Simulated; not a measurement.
# Abstraction of Cl: AlClF2 + C2H9Si2 → AlF2 + C2H9ClSi2

Species: AlClF2 `[F][Al]([F])[Cl]`, singlet; C2H9Si2 `C[SiH][SiH2]C`, doublet; AlF2 `[F][Al][F]`, doublet; C2H9ClSi2 `C[SiH2][SiH](C)Cl`, singlet. A radical takes Cl: the energy is the difference in strength between the Al–Cl bond broken and the Si–Cl bond made.

Shapes, held fixed at every level: PBE0-D4/def2-TZVP. Flexible molecules stand in one conformer, not always the lowest. Programs: an electronic-structure code. Electronic energies: no zero-point or thermal term.

Task: Estimate ΔE of this reaction.

Result: The highest level, CCSD(T)/CBS estimate, gives ΔE = +28.4 kJ/mol; the levels span +22.1 to +31.9. The column of differences is taken from that level and isn't an error. No measured value is set beside it here. Open shells run unrestricted. The CBS estimate extrapolates MP2 from def2-TZVPP and def2-QZVPP and adds CCSD(T) − MP2 in the triple-zeta set, cores frozen.

```csv
level,kind,ΔE (kJ/mol),less CCSD(T)/CBS estimate
MP2/def2-TZVPP,perturbation theory,+22.1,-6.3
HF/def2-TZVPP,Hartree–Fock,+31.9,+3.5
r2SCAN-D4/def2-TZVPP,meta-GGA,+30.2,+1.8
B3LYP-D4/def2-TZVPP,global hybrid,+24.6,-3.8
PBE0-D4/def2-TZVPP,global hybrid,+23.6,-4.8
wB97X-V/def2-TZVPP,range-separated hybrid,+24.6,-3.8
CCSD(T)/CBS estimate,coupled cluster or CI,+28.4,0.0
```

Timing: 23 of the runs behind this (inputs of 3 to 14 atoms) needed 1.1 s to 2.8 min of wall time each (median 2.7 s), on 2 to 4 threads of AMD EPYC 7R13 or Arm Neoverse V1 (where recorded), plus one NVIDIA H100 GPU for 11 of the runs. Some hosts and some GPUs were shared with other jobs. The program was a development build.
